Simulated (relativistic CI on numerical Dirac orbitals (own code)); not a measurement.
Slater and spin-orbit integrals, Bh LXI

Calculated at this level of theory: Dirac-Coulomb-Breit CI, KLI orbitals optimised for each configuration, model QED, unscaled Slater integrals (own radial code, finite nucleus).

Slater integrals F^k, G^k are unscaled and averaged over j, outside the closed core [Ar] 3d10; ζ comes from projecting the Hamiltonian with its Breit term on Σ l·s of the shell.

- 4s2 4p6 4d10 4f: ζ(4f) = 83597 cm⁻¹; <r>(4f) = 0.236, <r^2>(4f) = 0.06295 (bohr units).
- 4s2 4p6 4d9 4f2: ζ(4d) = 376640, F^2(4f,4f) = 454020, F^4(4f,4f) = 298860, F^6(4f,4f) = 219540, F^2(4d,4f) = 390510, F^4(4d,4f) = 252720, G^1(4d,4f) = 378910, G^3(4d,4f) = 267380, G^5(4d,4f) = 198320, ζ(4f) = 83132 cm⁻¹; <r>(4d) = 0.2575, <r^2>(4d) = 0.07603, <r>(4f) = 0.2363, <r^2>(4f) = 0.06309 (bohr units).
- 4s2 4p5 4d10 4f2: ζ(4p) = 3.5031e+06, F^2(4f,4f) = 454020, F^4(4f,4f) = 298850, F^6(4f,4f) = 219540, F^2(4p,4f) = 398780, G^2(4p,4f) = 306870, G^4(4p,4f) = 227380, ζ(4f) = 82929 cm⁻¹; <r>(4p) = 0.2535, <r^2>(4p) = 0.07335, <r>(4f) = 0.2363, <r^2>(4f) = 0.06309 (bohr units).

Averages of the first 10 configurations, taken without configuration mixing, which lowers the lowest level and can move excited configurations by several eV; other configurations of the list can lie among them:

| Configuration | Parity | States | Average energy above the lowest level (eV) |
| --- | --- | --- | --- |
| 4s2 4p6 4d10 4f | odd | 14 | 21.6 |
| 4s2 4p6 4d9 4f2 | even | 910 | 464.9 |
| 4s2 4p5 4d10 4f2 | odd | 546 | 1090.4 |
| 4s2 4p6 4d10 5s | even | 2 | 732.0 |
| 4s2 4p4 4d10 4f3 | odd | 5460 | 2161.0 |
| 4s2 4p6 4d10 5p | odd | 6 | 1016.3 |
| 4s 4p6 4d10 4f2 | even | 182 | 1747.8 |
| 4s2 4p6 4d9 4f 5s | odd | 280 | 1169.9 |
| 4s2 4p6 4d8 4f2 5s | even | 8190 | 1612.3 |
| 4s2 4p6 4d10 5d | even | 10 | 1290.3 |

Time and hardware: the run behind this took 2.2 s of wall time on one thread (processor not recorded).
